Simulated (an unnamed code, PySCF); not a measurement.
This singlet lies 1.05 eV below the relaxed triplet at the level B3LYP/cc-pVTZ // PBE0-D3(BJ)/def2-TZVP (unnamed code).

Level of theory: PBE0-D3(BJ)/def2-TZVP in PySCF.

```python
import json, numpy as np
from pyscf import gto, dft
from fastk import lowrank_exchange
atoms = """
C      1.248858     0.245272    -0.182500
C      0.161113    -0.147868     0.186756
Si    -1.361419    -0.945875     0.812326
H      2.196390     0.606593    -0.512485
H     -2.244937     0.241879     0.448708
"""
def scf(charge, spin, dm0=None):
    mol = gto.M(atom=atoms, basis='def2-tzvp', ecp={}, charge=charge, spin=spin, verbose=4, max_memory=1680)
    mf = dft.KS(mol, xc='pbe0').density_fit(auxbasis="def2-universal-jkfit")
    mf.disp = 'd3bj'
    mf.grids.level = 3
    mf.conv_tol = 1e-8
    mf.max_cycle = 60
    mf.kernel(dm0)
    if not mf.converged:
        mf = mf.newton().run(mf.mo_coeff, mf.mo_occ).undo_soscf()
    return mf
mf = scf(0, 0)
lowrank_exchange(mf)  # same exchange matrices as the stock routine, built faster for response steps
e, occ = np.ravel(mf.mo_energy), np.ravel(mf.mo_occ)
ev = 27.211386245988
occupied, empty = np.sort(e[occ > 0]) * ev, np.sort(e[occ == 0]) * ev
print("highest occupied levels (eV):", np.round(occupied[-6:], 3))
print("lowest empty levels (eV):", np.round(empty[:6], 3))
res = dict(converged=bool(mf.converged), energy=mf.e_tot, dispersion=float(mf.get_dispersion()) if mf.do_disp() else 0.0, nlc=bool(mf.do_nlc()), nao=mf.mol.nao, cycles=mf.cycles,
           occupied=occupied[-8:].tolist(), empty=empty[:8].tolist(), dipole=mf.dip_moment().tolist(), s2=float(mf.spin_square()[0]),
           mulliken=mf.mulliken_pop(verbose=3)[1].tolist(), meta_lowdin=mf.mulliken_meta(verbose=3)[1].tolist())
mf.grids = dft.gen_grid.Grids(mf.mol).set(level=1).build()  # coarser grid for the response steps
res["stable_to_uks"] = bool(mf.stability(internal=False, external=True, return_status=True)[3])
json.dump(res, open("result.json", "w"))
```

Output (fastk is a local helper that only speeds up exchange builds; the second block of atomic charges is the meta-Löwdin one):

```
nuclear repulsion = 67.9693426768896
number of shells = 43
number of NR pGTOs = 171
number of NR cGTOs = 111
basis = def2-tzvp
ecp = {}

******** <class 'pyscf.df.df_jk.DFRKS'> ********
method = DFRKS
initial guess = minao
damping factor = 0
level_shift factor = 0
DIIS = <class 'pyscf.scf.diis.CDIIS'>
diis_start_cycle = 1
diis_space = 8
diis_damp = 0
SCF conv_tol = 1e-08
SCF conv_tol_grad = None
SCF max_cycles = 60
direct_scf = False
XC library pyscf.dft.libxc version 7.1.2
    S. Lehtola, C. Steigemann, M. J. T. Oliveira, and M. A. L. Marques,  SoftwareX 7, 1–5 (2018)
XC functionals = pbe0
    C. Adamo and V. Barone,  J. Chem. Phys. 110, 6158 (1999)
    M. Ernzerhof and G. E. Scuseria,  J. Chem. Phys. 110, 5029 (1999)
radial grids:
    Treutler-Ahlrichs [JCP 102, 346 (1995); DOI:10.1063/1.469408] (M4) radial grids

becke partition: Becke, JCP 88, 2547 (1988); DOI:10.1063/1.454033
grids dens level: 3
symmetrized grids: False
small_rho_cutoff = 0
Initial guess from minao.
tot grids = 67032
******** <class 'pyscf.df.df.DF'> ********
auxbasis = def2-universal-jkfit
Calc dispersion correction with DFTD3.
Parameters: xc=pbe0, version=d3bj, atm=False
init E= -366.723184032304
  HOMO = -0.238189187537952  LUMO = -0.146906618976587  gap/eV = 2.48393
cycle= 1 E= -366.555188556427  delta_E= 0.168  |g|= 0.374  |ddm|= 2.01
  HOMO = -0.219544705230071  LUMO = -0.110494611492697  gap/eV = 2.96740
cycle= 2 E= -366.528484921145  delta_E= 0.0267  |g|= 0.463  |ddm|= 0.745
  HOMO = -0.244790527665423  LUMO = -0.114419567887438  gap/eV = 3.54757
cycle= 3 E= -366.591338038477  delta_E= -0.0629  |g|= 0.0484  |ddm|= 0.397
  HOMO = -0.24639336300698  LUMO = -0.11343793070175  gap/eV = 3.61790
cycle= 4 E= -366.591613252429  delta_E= -0.000275  |g|= 0.0389  |ddm|= 0.0661
  HOMO = -0.247681210826524  LUMO = -0.114271935058728  gap/eV = 3.63025
cycle= 5 E= -366.591986651919  delta_E= -0.000373  |g|= 0.0094  |ddm|= 0.0268
  HOMO = -0.247279720914154  LUMO = -0.113986796295066  gap/eV = 3.62709
cycle= 6 E= -366.592015309435  delta_E= -2.87e-05  |g|= 0.000932  |ddm|= 0.0112
  HOMO = -0.247161705264784  LUMO = -0.113884311528587  gap/eV = 3.62666
cycle= 7 E= -366.592015629987  delta_E= -3.21e-07  |g|= 0.000269  |ddm|= 0.00215
  HOMO = -0.247183989102354  LUMO = -0.113902002974637  gap/eV = 3.62679
cycle= 8 E= -366.592015657192  delta_E= -2.72e-08  |g|= 5.03e-05  |ddm|= 0.000421
  HOMO = -0.247184233759306  LUMO = -0.113901849807913  gap/eV = 3.62680
cycle= 9 E= -366.592015658215  delta_E= -1.02e-09  |g|= 6.32e-06  |ddm|= 0.000145
  HOMO = -0.247184349490421  LUMO = -0.113901718866785  gap/eV = 3.62681
Extra cycle  E= -366.592015658233  delta_E= -1.78e-11  |g|= 7.14e-06  |ddm|= 1.64e-05
converged SCF energy = -366.592015658233
highest occupied levels (eV): [-16.125 -14.424 -10.39   -8.818  -8.771  -6.726]
lowest empty levels (eV): [-3.099  0.184  0.989  1.213  2.023  2.289]
Calc dispersion correction with DFTD3.
Parameters: xc=pbe0, version=d3bj, atm=False
Dipole moment(X, Y, Z, Debye):  0.79333,  0.49184, -0.35968
 ** Mulliken atomic charges  **
charge of    0C =     -0.21547
charge of    1C =     -0.09870
charge of    2Si =      0.14482
charge of    3H =      0.18641
charge of    4H =     -0.01706
 ** Mulliken atomic charges  **
charge of    0C =     -0.13758
charge of    1C =     -0.27561
charge of    2Si =      0.31790
charge of    3H =      0.18101
charge of    4H =     -0.08572
tot grids = 21720
rhf_real2complex: lowest eigs of H = [0.06787304 0.14425247 0.15732883]
<class 'pyscf.df.df_jk.DFRKS'> wavefunction is stable in the real -> complex stability analysis
rhf_external: lowest eigs of H = [0.00950604 0.08591183 0.11303245]
<class 'pyscf.df.df_jk.DFRKS'> wavefunction is stable in the RHF/RKS -> UHF/UKS stability analysis
```

Cost: about 10 core-seconds (a rough figure).
